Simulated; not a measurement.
Consider the hydrogenolysis of a C–F bond: `FC(F)=CC(F)(F)F` + H₂ → `F/C=C/C(F)(F)F` + H–F.

Isolated molecules relaxed with PBE0-D4/def2-TZVP; ΔE leaves out vibrations. CCSD(T)/CBS adds triple-zeta CCSD(T) − MP2 to the extrapolated MP2 energy (def2 sets, frozen cores). This one scheme is used for every species. DFT in def2-TZVPP.

`FC(F)=CC(F)(F)F`:

Z-matrix (Å, degrees):
```
C
F 1 1.342
C 1 1.485 2 110.6
F 1 1.342 2 106.5 3 120.4
F 1 1.332 2 107.5 3 -124.7
C 3 1.320 1 125.8 2 -121.8
H 3 1.080 1 116.4 2 58.2
F 6 1.308 3 122.7 1 -180.0
F 6 1.301 3 127.1 1 0.0
```

H₂:

Cartesian coordinates in Å:
```
H 0.216 0.214 0.216
H -0.216 -0.214 -0.216
```

`F/C=C/C(F)(F)F`:

Z-matrix (Å, degrees):
```
C
F 1 1.341
F 1 1.339 2 107.3
C 1 1.485 2 111.3 3 -123.7
F 1 1.341 2 106.6 3 114.8
C 4 1.319 1 121.6 2 120.5
H 4 1.082 1 116.6 2 -59.4
F 6 1.326 4 121.5 1 180.0
H 6 1.083 4 125.3 1 0.0
```

H–F:

Z-matrix (Å, degrees):
```
F
H 1 0.920
```

Task: Is it downhill or uphill in electronic energy at CCSD(T)/CBS, and by how much? (Best estimate.)

Result: Computed: Downhill: ΔE = -23.3 kcal/mol.

Task: What do these levels give: PBE-QIDH, PBE, MP2/def2-SVP, MP2/def2-TZVPP, CCSD(T)/def2-TZVPP, MP2/CBS(def2)? (Estimate.)

Result: the program gave: PBE-QIDH -21.1, PBE -17.9, MP2/def2-SVP -17.2, MP2/def2-TZVPP -22.4, CCSD(T)/def2-TZVPP -21.7, MP2/CBS(def2) -23.9 kcal/mol.

Task: What do rigid-rotor, harmonic-oscillator terms from PBE0-D4/def2-TZVP frequencies (298.15 K, 1 bar) make of the CCSD(T)/CBS value? (Estimate.)

Result: the program gave: ΔZPE = +4.4 kcal/mol, ΔH = -19.3 kcal/mol, ΔS = 19 J/(mol·K), ΔG = -20.7 kcal/mol. Modes under 50 cm⁻¹ make the entropy rough.

Largest T1 diagnostic among the species: 0.013.

At CCSD(T), def2-SVP lies +6.1 kcal/mol from the extrapolated value and def2-TZVPP +1.5 kcal/mol. From BLYP to BHLYP (50 % exact exchange), in def2-TZVPP and without D4, ΔE moves by −2.4 kcal/mol.

Wall-clock times of runs on species here (2 to 9 atoms): PBE0-D4/def2-TZVPP single point (4 runs), 0.05 to 5.5 s each on 2 to 4 threads; CCSD(T)/def2-TZVPP single point (4 runs), 0.1 s to 8.5 min each on 2 to 4 threads, plus one NVIDIA H100 GPU for one of the runs; CCSD(T)/def2-SVP single point (4 runs), 0.1 to 18 s each on 2 to 4 threads; PBE0-D4/def2-TZVP vibrational analysis (4 runs), 0.15 s to 3 min each on 2 to 4 threads, plus one NVIDIA H100 GPU for one of the runs. The processor was Arm Neoverse V1 (where recorded). Some hosts and some GPUs were shared, so the times are rough. The program was a development build.
